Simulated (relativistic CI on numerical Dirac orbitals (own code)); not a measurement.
Computed by Dirac-Coulomb-Breit CI, KLI orbitals optimised for each configuration, QED by a radiative potential, unscaled Slater integrals (own radial code, finite nucleus).

The strongest absorption lines from the ground level of an ion, among the configurations computed and to levels below about 3610 eV (vacuum wavelength in nm, gf): 0.49290 (0.055), 0.50637 (0.067), 0.69193 (0.13), 0.74197 (0.22), 3.1876 (1.2), 9.2046 (0.2).

(1) Which ion is it?
A. Ra61+
B. Pt49+
C. Ra59+
D. Cf69+

Answers

(1) C. Ra59+ has 29 electrons and the ground level 3d¹⁰4s ²S1/2; the strongest line goes to 3d¹⁰4p ²P°3/2. The pattern of lines fixes the number of electrons, and along that sequence the line energies rise steadily with the charge (about as its square where n changes within one kind of shell, about linearly where n is kept but much faster in heavy ions where fine structure, which grows about as Z⁴, sets the gap, and irregularly where shells cross), which fixes Z. Configurations outside the model, such as inner-shell arrays, can give stronger lines. At this charge energies of transitions that change n are usually good to better than 1 %, and those within a shell (Δn = 0) to a few per cent.

LS names give the leading component of a level, which can be under half, so a name can repeat, a term be missing and a line seem to break the LS rules.

The calculation behind this took 0.88 s of wall time on one thread (processor not recorded).
